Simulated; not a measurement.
Species: neutral krypton. Configuration: [Kr].

All-electron calculation, non-relativistic Kohn-Sham, LDA (Slater exchange, VWN5 correlation), spin-unpolarised, spherical densities, point nucleus. Program: a radial shooting solver on a logarithmic mesh with Libxc functionals.

Energy parts (eV):
| part | energy |
|---|---|
| total | -74835.338 |
| kinetic | 74771.805 |
| electron-nucleus | -178992.846 |
| Hartree | 31884.226 |
| exchange-correlation | -2498.523 |

Orbitals (lengths in bohr, moments of r in powers of bohr; r(max) is where P^2 peaks; r(90%) holds 90 % of the orbital's charge):
orbital,occ.,eigenvalue (eV),<r^2>,r(max),r(90%)
1s,2,-13877.34,0.002419,0.02808,0.0756
2s,2,-1803.733,0.04162,0.1584,0.290
2p,6,-1633.155,0.03205,0.1251,0.264
3s,2,-253.4793,0.3385,0.4775,0.807
3p,6,-192.8371,0.3490,0.4676,0.833
3d,10,-83.6508,0.3785,0.4094,0.908
4s,2,-22.3290,2.936,1.360,2.38
4p,6,-9.4244,4.481,1.553,3.02
5s,0,-0.3753,60.47,5.037,11.4

The highest occupied level is 4p at -9.424 eV. Virial ratio -V/T = 2.00085. Summed over all electrons, <r^2> = 39.59 bohr^2, which gives a Langevin (diamagnetic) susceptibility term of -31.4 x 10^-6 cm^3/mol. For comparison, the ionisation energy in NIST's Atomic Spectra Database is 14.000 eV (measured). In exact Kohn-Sham theory the highest level is minus the ionisation energy, but local and semilocal functionals leave it too shallow, through self-interaction and a potential that decays too fast; potentials with the right tail come closer. The density falls to 0.001 e/bohr^3 at r = 4.04 bohr. The electron density at the nucleus is 3.215e+04 e/bohr^3.

The run behind this needed 0.09 s of wall time on one thread (processor not recorded).
